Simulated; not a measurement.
Reactions of C$_{9}$H$_{25}$NSi$_{2}$, SMILES `C[SiH](C)N(C(C)(C)C)[Si](C)(C)C`.

Program: an electronic-structure code. Geometries: PBE0-D4/def2-TZVP. ΔE: electronic, gas phase. CBS: MP2 limit from def2 TZ/QZ plus the TZ coupled-cluster correction, frozen cores. For Ge outer-core shells are correlated without core-valence functions, which leaves a few kJ/mol of doubt a bond. Scalar relativity is left out up to krypton. Each species was taken in one conformer, which may not be the lowest.

Question: Order these by ΔE at CCSD(T)/CBS, lowest first. (Best estimate.)
A. `C[SiH](C)N(C(C)(C)C)[Si](C)(C)C` + `C[N](C)[GeH3]` → `CN(C)[SiH](C)C` + `CC(C)(C)[N]([GeH3])[Si](C)(C)C`
B. `C[SiH](C)N(C(C)(C)C)[Si](C)(C)C` + `F[SiH2][GeH3]` → `C[SiH](C)[SiH2]F` + `CC(C)(C)[N]([GeH3])[Si](C)(C)C`
C. `C[SiH](C)N(C(C)(C)C)[Si](C)(C)C` + `Cl[SiH2][S][GeH3]` → `C[SiH](C)S[SiH2]Cl` + `CC(C)(C)[N]([GeH3])[Si](C)(C)C`
D. `C[SiH](C)N(C(C)(C)C)[Si](C)(C)C` + `C[O][GeH3]` → `CO[SiH](C)C` + `CC(C)(C)[N]([GeH3])[Si](C)(C)C`

Answer: D (-41.2 kJ/mol), A (-12.6 kJ/mol), C (+9.0 kJ/mol), B (+57.6 kJ/mol).

Largest T1 diagnostic: 0.012, for `F[SiH2][GeH3]`.

Wall-clock times of runs on species here: PBE0-D4/def2-TZVP vibrational analysis (6 runs), 64 s to 6.3 min each. They ran on 2 to 4 threads of Arm Neoverse N1 or Arm Neoverse V1 (where recorded). Some shared hosts; development build.
